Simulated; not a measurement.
input.yaml

```yaml
crystal:
  periodic: [false, false, false]
  atoms:
    - { symbol: O, position_ang: [-1.25916, -1.27452, 0.09935] }
    - { symbol: C, position_ang: [-0.68554, -0.36673, 0.66003] }
    - { symbol: B, position_ang: [0.48544, 0.46139, -0.09112] }
    - { symbol: O, position_ang: [0.80663, 0.13554, -1.33864] }
    - { symbol: Cl, position_ang: [1.31529, 1.73921, 0.68978] }
    - { symbol: H, position_ang: [-0.9661, -0.10272, 1.69949] }
    - { symbol: H, position_ang: [0.30344, -0.59218, -1.71889] }
basis:
  gaussian: { orbitals: def2-SVP }
hamiltonian:
  xc: pbe
  dispersion: d4
relax:
  f_tol: 0.02
  max_steps: 40
scf:
  lower_state_search: "off"
```

Run as:

```bash
$ dft run input.yaml --threads 1 --pin off --max-ram 2048MiB --backend cpu --events-out ev --progress --plain --runs-dir out
```

Hardware: 1 thread of Arm Neoverse N1 (shared host).

Problem. Roughly how long does this run take, and how much memory?

Solution. 21 s, with a peak of 0.14 GiB, for 7 ionic steps.
